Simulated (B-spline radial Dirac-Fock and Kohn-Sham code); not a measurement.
# Cm⁺: non-radiative channels of the M3 vacancy

System: the Cm⁺ ion, [Rn] 5f6 7s2 7p1 (not the ground configuration).

The computed values come from a radial atomic solver: one-electron (LDA, Dirac) transition rates at Dirac-Fock energies. Kinetic energies are configuration averages from the vacuum level; the two-hole energies are estimated from single-hole states.

```
transition  kinetic energy (eV)  width (meV)  share (%)
   M3-M5N6                270.4         2810       24.9
   M3-M5N7                287.0         3420       30.3
   M3-M5O1                391.4          324        2.9
   M3-M5O2                467.3          350        3.1
   M3-M5O3                542.5          342        3.0
   M3-N3N4               2644.1          209        1.9
   M3-N3N5               2701.1          268        2.4
   M3-N3N6               3079.0          208        1.8
   M3-N3N7               3094.2          237        2.1
   M3-N6N7               3816.7          250        2.2
```

Coster-Kronig rates are the weakest part of this model and often come out 1.5 to 2.5 times too large. The listed channels hold 75 % of the non-radiative rate. Summed by principal shells, of 11.3 eV in all: MMN 58.0 %, MNN 18.2 %, MMO 16.1 %, MNO 4.6 %, MMP 2.0 %, MNP 0.5 %.
